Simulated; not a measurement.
All-electron atom: Gd47+ in [Ne] 3s2 3p5. All-electron calculation, non-relativistic Kohn-Sham, SCAN, spin-polarised, spherical densities, point nucleus; open shells are filled with parallel spins first (spin-orbit coupling, left out, can overturn this in heavy ions); meta-GGA in the generalised Kohn-Sham scheme; relativity is left out, which matters for an element this heavy. Program: a radial shooting solver on a logarithmic mesh with Libxc functionals.

Normalised radial functions P(r) = r R(r), r in bohr:

r	2s down	2p up	3s up
0.002603	0.7424	0.0372	0.3742
0.003613	0.9629	0.0693	0.4850
0.005016	1.2137	0.1278	0.6107
0.006963	1.4670	0.2314	0.7365
0.009666	1.6634	0.4094	0.8310
0.01342	1.7000	0.7008	0.8398
0.01863	1.4323	1.1466	0.6860
0.02586	0.7143	1.7635	0.2937
0.0359	-0.4945	2.4933	-0.3455
0.04983	-1.9658	3.1401	-1.0606
0.06917	-3.1212	3.3775	-1.4199
0.09603	-3.2966	2.9270	-0.8953
0.1333	-2.3704	1.8879	0.5779
0.1851	-1.0813	0.8142	2.0630
0.2548	-0.2870	0.2125	2.2765
0.3538	-0.0340	0.0254	1.2630
0.4911	-0.0014	0.0011	0.3240
0.6817	0.0000	0.0000	0.0310

2s down: eigenvalue -10460.1 eV, 1 radial node at r = 0.0318 bohr, <r> = 0.0996 bohr, 90 % of the charge inside 0.152 bohr. 2p up: eigenvalue -10127.3 eV, 0 radial nodes, <r> = 0.0845 bohr, 90 % of the charge inside 0.136 bohr. 3s up: eigenvalue -4136.2 eV, 2 radial nodes at r = 0.0305, 0.119 bohr, <r> = 0.239 bohr, 90 % of the charge inside 0.345 bohr.

Empty levels of this run are not shown, since the potential may be unsettled where no density lies.

Cost: the run behind this needed 0.1 s on one thread (processor not recorded).
